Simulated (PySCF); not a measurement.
Coordinates in bohr (charge 1 multiplicity 1):
```
Ac    0.0000    0.0217    0.0000
H     0.0000   -2.4405    3.0900
H     0.0000   -2.4405   -3.0900
```

Computed with PBE0 in PySCF with Ac Stuttgart RSC 1997 with ECP60, H def2-TZVP; scalar-relativistic core potentials, no spin–orbit coupling; density-fitted integrals.

This geometry of [AcH2]+ is a stationary point at this level.

(1) What is the point group?

(2) Is it a minimum?

(3) List the harmonic modes with their infrared intensities.

(4) Give the ideal-gas entropy at 298.15 K and 1 bar by parts.

Answers

(1) C2v.

(2) Yes: all harmonic wavenumbers are real.

(3) 
```tsv
symmetry	ω (cm⁻¹)	IR (km/mol)	type
a1	455	77.0	bend
b2	1518	484	stretch
a1	1554	230	stretch
```

(4) translation 176.6, rotation 63.9, vibration 3.3, spin 0.0; total 243.8 J/(mol K).

This need not be the most stable arrangement of these atoms. Spin–orbit coupling, left out here, can matter for elements this heavy.

The PySCF run behind this (3 atoms in its input) took 31 s (wall time) on 4 threads (processor not recorded).
